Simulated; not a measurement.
Consider the ligand exchange at the Al–C bond: `C=[C]([AlH2])SC` + `[SiH3]S` → `[AlH2][S][SiH3]` + `C=CSC`.

Program: an electronic-structure code. Geometries: PBE0-D4/def2-TZVP. ΔE: electronic, gas phase. CBS: MP2 limit from def2 TZ/QZ plus the TZ coupled-cluster correction, frozen cores. Functionals use def2-TZVPP. Each species was taken in one conformer, which may not be the lowest.

CCSD(T)/CBS gives -114.0 kJ/mol.

Q: Another level gave -114.3 kJ/mol. Which?
A. B2PLYP/def2-TZVPP
B. r2SCAN0/def2-TZVPP
C. BLYP-D4/def2-TZVPP
D. HF/def2-TZVPP

A: A. B2PLYP -114.3, r2SCAN0 -118.4, BLYP-D4 -107.6, HF/def2-TZVPP -123.2 kJ/mol.

Largest T1 diagnostic among the species: 0.012.

From PBE to PBE0 (25 % exact exchange), in def2-TZVPP and without D4, ΔE moves by −3.3 kJ/mol. In def2-TZVPP, CCSD(T) changes the Hartree–Fock value by +11.4 kJ/mol (the triples alone add +1.8 kJ/mol) and MP2 changes it by +9.4 kJ/mol.

CCSD(T)/CBS has its own doubt, a few kJ/mol and more with outer-core shells, so smaller differences from it don't rank the levels.

Wall-clock times of runs on species here (6 to 12 atoms): BLYP-D4/def2-TZVPP single point (4 runs), 1.1 to 2.6 s each; PBE0-D4/def2-TZVP vibrational analysis (4 runs), 28 s to 3.4 min each. They ran on 2 to 4 threads of Intel Xeon at 2.8 GHz (where recorded). Some hosts were shared, and the program was a development build.
